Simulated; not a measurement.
Values are calculated unless marked as measured or tabulated.
Q: Species: Bk5+. Configuration: [Rn] 5f6. Level of theory: Dirac Kohn-Sham, PBE, spin-unpolarised, spherical densities, finite nucleus; open shells fill j = l - 1/2 first; Fermi nuclear charge, rms radius 5.82 fm (estimated from 0.836 A^(1/3) + 0.57 fm) (a radial shooting solver on a logarithmic mesh with Libxc functionals). Some entries of the table are withheld. Estimate them.

orbital,occ.,eigenvalue (Ry),<r> (bohr),r(max) (bohr)
1s1/2,2,-9684.377,0.01261,0.007362
2s1/2,2,-1849.864,0.05203,0.04472
2p1/2,2,(1),0.04177,0.03138
2p3/2,4,(2),0.05270,0.04098
3s1/2,2,-478.3546,0.1358,0.1266
3p1/2,2,(3),0.1271,0.1167
3p3/2,4,(4),0.1467,0.1356
3d3/2,4,-320.0584,0.1260,0.1039
3d5/2,6,-303.2039,0.1317,0.1088
4s1/2,2,-129.0561,0.2936,0.2809
4p1/2,2,-116.1013,0.2909,(5)
4p3/2,4,-93.14005,0.3287,(6)
4d3/2,4,-72.54228,0.3233,0.2992
4d5/2,6,-68.40001,0.3343,0.3093
4f5/2,6,-41.27814,0.3189,0.2598
4f7/2,8,-40.15077,0.3242,0.2642
5s1/2,2,-32.90677,0.6014,0.5754
5p1/2,2,-27.64939,0.6210,0.5885
5p3/2,4,-21.85014,0.6999,0.6609
5d3/2,4,(7),0.7683,0.7035
5d5/2,6,(8),0.7948,0.7263
6s1/2,2,-8.27654,1.281,(9)
6p1/2,2,-6.62016,1.397,1.282
6p3/2,4,-5.52560,1.590,1.458
5f5/2,6,-4.76465,1.067,0.8665
5f7/2,0,-4.63338,1.089,0.8821

A: 
(1) 2p1/2 eigenvalue (Ry): -1789.610
(2) 2p3/2 eigenvalue (Ry): -1422.420
(3) 3p1/2 eigenvalue (Ry): -450.3154
(4) 3p3/2 eigenvalue (Ry): -364.5418
(5) 4p1/2 r(max) (bohr): 0.2762
(6) 4p3/2 r(max) (bohr): 0.3123
(7) 5d3/2 eigenvalue (Ry): -14.09896
(8) 5d5/2 eigenvalue (Ry): -13.22517
(9) 6s1/2 r(max) (bohr): 1.194

The run behind this took 0.25 s of wall time on one thread (processor not recorded).
